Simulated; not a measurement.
cis-TcCl(CO)4(PEt3) (C10H15ClO4PTc). Charge 0, multiplicity 1. Geometry r2SCAN-D4/def2-SVP.

```xyz
32

C    -0.6493   -1.3704   -2.6667
C    -0.7423   -0.0683    1.6611
C     0.1754   -0.7479    2.6725
C     1.4191    1.4255    0.3571
C     1.1679    2.5564    1.3480
C    -1.2651    1.3773   -0.7812
C    -2.6692    0.7793   -0.8232
C     1.3893   -3.2337   -2.2848
C    -0.4789   -2.7897   -0.2264
C     1.9939   -0.4841   -2.2846
Cl    2.4936   -1.9176    0.3572
O    -1.4560   -1.1799   -3.4778
O     1.7985   -4.1610   -2.8248
O    -1.1477   -3.4257    0.4558
O     2.7625    0.1985   -2.7932
P     0.0065    0.2931    0.0111
Tc    0.6954   -1.6616   -1.3544
H    -1.1264    0.8921    2.0517
H    -1.6274   -0.6970    1.4636
H     1.0521   -0.1267    2.9118
H    -0.3731   -0.9341    3.6090
H     0.5650   -1.7030    2.2937
H     1.7282    1.8228   -0.6259
H     2.2365    0.7607    0.6872
H     0.3519    3.2247    1.0298
H     0.9220    2.1771    2.3515
H     2.0734    3.1751    1.4477
H    -1.2753    2.3433   -0.2464
H    -0.8976    1.5806   -1.8022
H    -3.1029    0.6907    0.1844
H    -3.3402    1.4216   -1.4140
H    -2.6799   -0.2183   -1.2874
```

In the def2 sets Tc takes a core potential; there is no spin–orbit coupling. HSE06 is defined as in plane-wave codes, on full-range PBE exchange. Single mean-field runs in def2-TZVP are fitted with def2-universal-jkfit.

(1) Estimate the orbital energies around the gap (eV) with PBE-D4/def2-SVP, r2SCAN-D4/def2-TZVP, PBE0-D4/def2-SVP, PBE0-D4/def2-TZVP, HSE06-D4/def2-TZVP.

Answers

(1) 
```json
{"orbital": "HOMO−5", "PBE-D4/def2-SVP": "-7.20", "r2SCAN-D4/def2-TZVP": "-7.68", "PBE0-D4/def2-SVP": "-8.43", "PBE0-D4/def2-TZVP": "-8.59", "HSE06-D4/def2-TZVP": "-8.19"}
{"orbital": "HOMO−4", "PBE-D4/def2-SVP": "-6.93", "r2SCAN-D4/def2-TZVP": "-7.37", "PBE0-D4/def2-SVP": "-8.23", "PBE0-D4/def2-TZVP": "-8.35", "HSE06-D4/def2-TZVP": "-7.95"}
{"orbital": "HOMO−3", "PBE-D4/def2-SVP": "-6.62", "r2SCAN-D4/def2-TZVP": "-7.04", "PBE0-D4/def2-SVP": "-7.89", "PBE0-D4/def2-TZVP": "-7.97", "HSE06-D4/def2-TZVP": "-7.58"}
{"orbital": "HOMO−2", "PBE-D4/def2-SVP": "-6.58", "r2SCAN-D4/def2-TZVP": "-6.93", "PBE0-D4/def2-SVP": "-7.73", "PBE0-D4/def2-TZVP": "-7.78", "HSE06-D4/def2-TZVP": "-7.39"}
{"orbital": "HOMO−1", "PBE-D4/def2-SVP": "-5.48", "r2SCAN-D4/def2-TZVP": "-5.99", "PBE0-D4/def2-SVP": "-6.71", "PBE0-D4/def2-TZVP": "-6.90", "HSE06-D4/def2-TZVP": "-6.51"}
{"orbital": "HOMO", "PBE-D4/def2-SVP": "-5.35", "r2SCAN-D4/def2-TZVP": "-5.82", "PBE0-D4/def2-SVP": "-6.56", "PBE0-D4/def2-TZVP": "-6.73", "HSE06-D4/def2-TZVP": "-6.34"}
{"orbital": "LUMO", "PBE-D4/def2-SVP": "-2.47", "r2SCAN-D4/def2-TZVP": "-2.54", "PBE0-D4/def2-SVP": "-1.65", "PBE0-D4/def2-TZVP": "-1.77", "HSE06-D4/def2-TZVP": "-2.14"}
{"orbital": "LUMO+1", "PBE-D4/def2-SVP": "-2.25", "r2SCAN-D4/def2-TZVP": "-2.28", "PBE0-D4/def2-SVP": "-1.38", "PBE0-D4/def2-TZVP": "-1.48", "HSE06-D4/def2-TZVP": "-1.86"}
{"orbital": "LUMO+2", "PBE-D4/def2-SVP": "-1.44", "r2SCAN-D4/def2-TZVP": "-1.46", "PBE0-D4/def2-SVP": "-0.50", "PBE0-D4/def2-TZVP": "-0.64", "HSE06-D4/def2-TZVP": "-1.02"}
{"orbital": "LUMO+3", "PBE-D4/def2-SVP": "-1.32", "r2SCAN-D4/def2-TZVP": "-1.31", "PBE0-D4/def2-SVP": "-0.33", "PBE0-D4/def2-TZVP": "-0.46", "HSE06-D4/def2-TZVP": "-0.84"}
{"orbital": "LUMO+4", "PBE-D4/def2-SVP": "-1.02", "r2SCAN-D4/def2-TZVP": "-0.97", "PBE0-D4/def2-SVP": "0.03", "PBE0-D4/def2-TZVP": "-0.08", "HSE06-D4/def2-TZVP": "-0.47"}
{"orbital": "LUMO+5", "PBE-D4/def2-SVP": "-0.68", "r2SCAN-D4/def2-TZVP": "-0.67", "PBE0-D4/def2-SVP": "0.25", "PBE0-D4/def2-TZVP": "0.14", "HSE06-D4/def2-TZVP": "-0.24"}
```

Run times: 5 timed runs behind this (inputs of 32 atoms) needed 2.9 to 5.5 s of wall time each (median 3.8 s), on one NVIDIA H100 GPU, with 2 threads of AMD EPYC 7R13. For example: PBE-D4/def2-SVP single point, 2.9 s; PBE0-D4/def2-SVP single point, 2.9 s; r2SCAN-D4/def2-TZVP single point, 3.8 s; PBE0-D4/def2-TZVP single point, 5.5 s. Launch command: `dft run in.yaml --threads 2 --pin off --events-out ev --progress --plain --max-ram 22528MiB --backend cuda --devices 0, --max-vram 18GiB`. Each time covers all that its run computed. The hosts and some GPUs were shared, and the program was a development build.
